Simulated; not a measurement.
Isolated molecules relaxed with PBE0-D4/def2-TZVP; ΔE leaves out vibrations. CBS: MP2 limit from def2 TZ/QZ plus the TZ coupled-cluster correction, frozen cores. This one scheme is used for every species. DFT in def2-TZVPP. Each species was taken in one conformer, which may not be the lowest.

`F[SiH2][SiH3]` + `C=NC=N` → `C=N/C=N/[SiH3]` + `F[SiH3]`  (cleavage of the Si–Si bond)

| species | ωB97X-V energy (Eh) |
| --- | --- |
| `F[SiH2][SiH3]` | -681.81950 |
| `C=NC=N` | -188.08757 |
| `C=N/C=N/[SiH3]` | -478.76149 |
| `F[SiH3]` | -391.16227 |

Work out ΔE.

ΔE = (-478.76149) + (-391.16227) − (-681.81950) − (-188.08757) = -0.01669 Eh = -43.8 kJ/mol. CCSD(T)/CBS gives -45.0 kJ/mol.

Largest T1 diagnostic among the species: 0.015.

From PBE to PBE0 (25 % exact exchange), in def2-TZVPP and without D4, ΔE moves by −4.7 kJ/mol.

Wall times of runs on species here: PBE0-D4/def2-TZVP vibrational analysis (3 runs), 7.5 to 77 s each. They ran on 2 threads (processor not recorded). Development build of the program.
